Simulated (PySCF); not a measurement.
Basis set benchmark on one molecule

Molecule: `C1=CC=C(C(=O)O)O1`, C₅H₄O₃.

Structure with atom numbers: `[O:1]=[C:2]([OH:3])[c:4]1[cH:5][cH:6][cH:7][o:8]1`. Each H is labelled by its parent atom.

Geometry PBE0-D3(BJ)/def2-SVP throughout; GIAO in PySCF 2.14, gas phase, one conformer, non-relativistic; equivalent atoms averaged; functional PBE0.

Reference values (estimated from measurements, as parent shift plus tabulated substituent increments; solution, not stated per compound (mostly CDCl3 or CCl4); Pretsch, Buehlmann, Badertscher, Structure Determination of Organic Compounds, 4th ed. (2009)): δ(H(C5)) = 7.35 ppm, δ(H(C6)) = 6.57 ppm, δ(H(C7)) = 7.66 ppm. Computed shifts are taken against TMS, calculated as an isolated molecule at each level.

Question: How do the basis sets STO-3G, pcSseg-0, 6-31G, 6-31G*, cc-pVDZ, def2-SVP, pcSseg-1, aug-cc-pVDZ, 6-311+G(2d,p), def2-TZVP, cc-pVTZ, IGLO-III perform against the reference? Times are CPU seconds on shared hosts with different chips, so compare them loosely.

Answer: 
| basis set | functions | H(C5) | H(C6) | H(C7) | mean abs. error H | core-s |
| --- | --- | --- | --- | --- | --- | --- |
| STO-3G | 44 | 6.63 | 5.99 | 6.88 | 0.69 | 3.3 |
| pcSseg-0 | 80 | 7.68 | 6.67 | 7.58 | 0.17 | 5.4 |
| 6-31G | 80 | 7.53 | 6.59 | 7.57 | 0.10 | 6.8 |
| 6-31G* | 120 | 7.23 | 6.31 | 7.26 | 0.26 | 11 |
| cc-pVDZ | 132 | 7.37 | 6.47 | 7.29 | 0.16 | 13 |
| def2-SVP | 132 | 7.40 | 6.43 | 7.09 | 0.25 | 12 |
| pcSseg-1 | 156 | 7.59 | 6.69 | 7.45 | 0.19 | 12 |
| aug-cc-pVDZ | 220 | 7.62 | 6.70 | 7.69 | 0.14 | 28 |
| 6-311+G(2d,p) | 240 | 7.59 | 6.67 | 7.57 | 0.14 | 30 |
| def2-TZVP | 272 | 7.61 | 6.70 | 7.56 | 0.16 | 41 |
| cc-pVTZ | 296 | 7.59 | 6.67 | 7.51 | 0.16 | 47 |
| IGLO-III | 320 | 7.60 | 6.66 | 7.58 | 0.14 | 51 |

For 1H the closest is 6-31G (0.10 ppm) and the furthest STO-3G (0.69 ppm). Where a smaller basis beats a larger one, errors probably cancel. One molecule is a small sample, and vibrational and solvent effects are absent from the calculation.

A small basis that lands close on one nucleus may do so by chance; judge by the trend and by all nuclei.
